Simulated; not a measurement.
Basis-set extrapolation for C2H6Cl2O3Si2, SMILES `O[SiH](Cl)/C=C\[Si](O)(O)Cl` (PBE0-D4/def2-TZVP geometry, frozen core). Multiplicity 1, RHF reference.

```csv
,def2-TZVPP,def2-QZVPP
HF,-1801.144370,-1801.202400
MP2 correlation,-1.642242,-1.780957
CCSD(T) correlation,-1.773346,not run
```

Energies in hartree. Use E(X) = E(∞) + A·exp(−7.88·√X) for Hartree–Fock and E(X) = E(∞) + B·X^(−2.97) for correlation, with X = 3 and 4, and add CCSD(T) minus MP2 of the smaller set to the MP2 limit.

Task: What is the CCSD(T) energy at the basis-set limit?

Result: HF limit: -1801.202400 + (-0.058030) × 0.13774 = -1801.21039. MP2 limit: -1.780957 + (-0.138715) × 0.74074 = -1.88371. Higher-order term: -1.773346 − (-1.642242) = -0.13110. Total: -1803.22520 hartree, 807.3 kJ/mol below CCSD(T)/def2-TZVPP.

Wall-clock time of a run on this molecule: PBE0-D4/def2-TZVP relaxation, 84 s. It ran on one NVIDIA H100 GPU, with 3 threads (processor not recorded). Shared GPU; development build.
